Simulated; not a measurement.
Values are calculated unless marked as measured or tabulated.
The nobelium ion No+, 101 electrons, occupied as [Rn] 5f14 7s1.

Level of theory: scalar-relativistic Kohn-Sham, PBE, spin-polarised, spherical densities, point nucleus; open shells are filled with parallel spins first (spin-orbit coupling, left out, can overturn this in heavy ions) (a radial shooting solver on a logarithmic mesh with Libxc functionals).

Energy parts (hartree):
| part | energy |
|---|---|
| total | -36592.2470 |
| kinetic | 45546.4160 |
| electron-nucleus | -94953.7973 |
| Hartree | 13387.2376 |
| exchange-correlation | -572.1032 |

Orbitals (lengths in bohr, moments of r in powers of bohr):
orbital  occ.  eigenvalue (hartree)      <r^2>      <r>
1s up       1             -5530.122  0.0001914  0.01157
1s down     1             -5530.122  0.0001914  0.01157
2s up       1             -1077.557   0.002822  0.04856
2s down     1             -1077.557   0.002822  0.04856
2p up       3             -854.7961   0.002707  0.04692
2p down     3             -854.7960   0.002707  0.04692
3s up       1             -280.7202    0.01817   0.1258
3s down     1             -280.7202    0.01817   0.1258
3p up       3             -220.3940    0.02052   0.1329
3p down     3             -220.3941    0.02052   0.1329
3d up       5             -176.9015    0.01727   0.1216
3d down     5             -176.9015    0.01727   0.1216
4s up       1             -75.70392    0.08212   0.2698
4s down     1             -75.70380    0.08212   0.2698
4p up       3             -56.12694    0.09940   0.2959
4p down     3             -56.12677    0.09940   0.2959
4d up       5             -39.54927     0.1073   0.3057
4d down     5             -39.54908     0.1073   0.3057
4f up       7             -23.00093     0.1006   0.2945
4f down     7             -23.00082     0.1006   0.2945
5s up       1             -17.66929     0.3316   0.5447
5s down     1             -17.66939     0.3316   0.5447
5p up       3             -11.36692     0.4332   0.6213
5p down     3             -11.36708     0.4332   0.6213
5d up       5              -5.64068     0.5825   0.7161
5d down     5              -5.64066     0.5825   0.7161
5f up       7              -0.47057      1.395    1.057
5f down     7              -0.46863      1.373    1.051
6s up       1              -2.61176      1.623    1.204
6s down     1              -2.61018      1.619    1.203
6p up       3              -1.20182      2.770    1.564
6p down     3              -1.19565      2.741    1.557
7s up       1              -0.37228      12.96    3.394
7s down     0              -0.34124      12.58    3.346

The highest occupied level is 7s up at -10.130 eV. Summed over all electrons, <r^2> = 64.81 bohr^2, which gives a Langevin (diamagnetic) susceptibility term of -51.3 x 10^-6 cm^3/mol. Spin moment in Bohr magnetons: 1. The density falls to 0.001 e/bohr^3 at r = 4.28 bohr.

The calculation behind this took 0.26 s of wall time on one thread (processor not recorded).
